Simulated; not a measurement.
`CCB(F)CC` + `O[BH][AlH2]` → `CCBCC` + `O[BH][AlH][F]`  (redistribution)

Gas-phase electronic energies from the program, PBE0-D4/def2-TZVP geometries. CBS: MP2 limit from def2 TZ/QZ plus the TZ coupled-cluster correction, frozen cores. DFT in def2-TZVPP. HSE06 is defined as in plane-wave codes. One conformer a species, not always the lowest.

`CCB(F)CC`:

Z-matrix (Å, degrees):
```
C
C 1 1.524
H 1 1.092 2 111.2
H 1 1.092 2 111.8 3 -120.6
H 1 1.093 2 111.3 3 119.2
B 2 1.567 1 116.5 3 -55.9
H 2 1.102 1 109.9 3 63.8
H 2 1.097 1 111.2 3 178.1
C 6 1.567 2 124.0 1 -163.0
F 6 1.338 2 118.0 1 17.0
C 9 1.524 6 116.5 2 -162.9
H 9 1.102 6 105.3 2 75.0
H 9 1.097 6 109.2 2 -35.8
H 11 1.092 9 111.8 6 -176.5
H 11 1.092 9 111.2 6 -55.9
H 11 1.093 9 111.3 6 63.3
```

`O[BH][AlH2]`:

Cartesian coordinates in Å:
```
O -1.049 0.446 1.298
B -0.465 -0.418 0.428
Al 0.951 0.333 -1.001
H -1.669 0.028 1.903
H -0.780 -1.586 0.509
H 0.498 0.818 -2.452
H 2.514 0.379 -0.685
```

`CCBCC`:

```xyz
16

C     1.290    2.254   -0.525
C     1.155    0.739   -0.442
B    -0.145    0.163    0.197
C    -0.691   -1.252   -0.159
C    -1.564   -1.953    0.875
H     1.114    2.718    0.448
H     2.280    2.563   -0.869
H     0.558    2.676   -1.219
H     1.378    0.263   -1.405
H     1.934    0.341    0.237
H    -0.750    0.838    0.993
H    -1.294   -1.041   -1.062
H     0.105   -1.912   -0.524
H    -2.385   -1.308    1.197
H    -0.988   -2.210    1.767
H    -1.998   -2.879    0.490
```

`O[BH][AlH][F]`:

```xyz
7

O    -0.705    1.567   -0.157
B    -0.599    0.242   -0.425
Al    1.007   -0.845    0.495
F     0.602   -1.930    1.683
H    -1.449    1.994   -0.594
H    -1.416   -0.251   -1.168
H     2.559   -0.777    0.166
```

Q: Is it downhill or uphill in electronic energy at CCSD(T)/CBS, and by how much? (An estimate is asked.)

A: Computed: Downhill: ΔE = -41.3 kJ/mol.

Q: What do these levels give: r2SCAN0-D4, HSE06, BHLYP, CAM-B3LYP, HF/def2-TZVPP, HF/def2-QZVPP? (An estimate is asked.)

A: Computed: r2SCAN0-D4 -33.5, HSE06 -32.3, BHLYP -37.3, CAM-B3LYP -36.2, HF/def2-TZVPP -33.9, HF/def2-QZVPP -36.6 kJ/mol.

Largest T1 diagnostic among the species: 0.014.

Leaving LDA and LC-ωPBE aside and taking each functional with its dispersion term where it has one, the values, not all of them listed here, spread over 16.4 kJ/mol, from B2PLYP to B97M-V. LDA lies +10.5 kJ/mol from PBE without D4. From BLYP to BHLYP (50 % exact exchange), in def2-TZVPP and without D4, ΔE moves by +3.1 kJ/mol. At CCSD(T), def2-SVP lies +22.5 kJ/mol from the extrapolated value and def2-TZVPP +5.7 kJ/mol.

Wall times of runs on species here (7 to 16 atoms): LC-wPBE/def2-TZVPP single point (4 runs), 0.75 to 11 s each; r2SCAN0-D4/def2-TZVPP single point (4 runs), 1.1 to 13 s each; CCSD(T)/def2-SVP single point (4 runs), 0.5 to 25 s each; MP2/def2-QZVPP single point (4 runs), 3.4 s to 1.7 min each; PBE0-D4/def2-TZVP vibrational analysis (4 runs), 17 s to 6.5 min each; CCSD(T)/def2-TZVPP single point (4 runs), 5.5 s to 20 min each. They ran on 2 to 4 threads of various AMD EPYC, Arm Neoverse and Intel Xeon processors. The hosts were shared, and the program was a development build.
